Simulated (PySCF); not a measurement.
Harmonic spectrum computed at PBE0 in the def2-TZVP basis family (core potentials from Rb on, PySCF, no spin–orbit coupling):

```
ω (cm⁻¹)  IR (km/mol)
     220          8.9
     590         88.6
     861         36.0
```

Q: Which molecule gave it? In each, all ligands are bound to the one heavy central atom.
A. AsOF (singlet)
B. IOF (singlet)
C. TiOF (doublet)
D. BrOF (singlet)
E. ScOF (singlet)

A: B. It has Cs symmetry with I–F 1.917 Å, I–O 1.790 Å.

Cost: 5 timed runs behind this (inputs of 3 atoms) needed 17 to 61 s of wall time each (median 41 s), on 2 to 4 threads of Arm Neoverse N1 or Arm Neoverse V2 (where recorded). Some hosts were shared with other jobs.
